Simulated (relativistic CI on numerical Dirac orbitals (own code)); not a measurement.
## Slater and spin-orbit integrals, Fr⁸⁵⁺

Method of calculation: Dirac-Coulomb-Breit CI, KLI orbitals optimised for each configuration, model QED (radiative potential, 1s self-energy scaled to tabulated hydrogen-like ionisation energies), unscaled Slater integrals (own radial code, finite nucleus).

Slater integrals F^k, G^k are unscaled and averaged over j, outside the closed core (none); ζ comes from projecting the Hamiltonian with its Breit term on Σ l·s of the shell.

- 1s 2s: G^0(1s,2s) = 657520 cm⁻¹; <r>(1s) = 0.01466, <r^2>(1s) = 0.0002996, <r>(2s) = 0.05844, <r^2>(2s) = 0.004095 (bohr units).
- 1s 2p: G^1(1s,2p) = 899680, ζ(2p) = 1.7956e+07 cm⁻¹; <r>(1s) = 0.01466, <r^2>(1s) = 0.0002996, <r>(2p) = 0.05278, <r^2>(2p) = 0.003421 (bohr units).
- 1s 3s: G^0(1s,3s) = 168770 cm⁻¹; <r>(1s) = 0.01466, <r^2>(1s) = 0.0002992, <r>(3s) = 0.1375, <r^2>(3s) = 0.02175 (bohr units).

Averages of the first 10 configurations, taken without configuration mixing, which lowers the lowest level and can move excited configurations by several eV; other configurations of the list can lie among them:

| Configuration | Parity | States | Average energy above the lowest level (eV) |
| --- | --- | --- | --- |
| 1s2 | even | 1 | 1 |
| 1s 2s | even | 4 | 84548 |
| 1s 2p | odd | 12 | 86881 |
| 1s 3s | even | 4 | 101219 |
| 1s 3p | odd | 12 | 101911 |
| 1s 3d | even | 20 | 102406 |
| 1s 4s | even | 4 | 106894 |
| 1s 4p | odd | 12 | 107182 |
| 1s 4d | even | 20 | 107390 |
| 1s 4f | odd | 28 | 107465 |

A run of the calculation behind this took 1.5 s of wall time on one thread (processor not recorded).
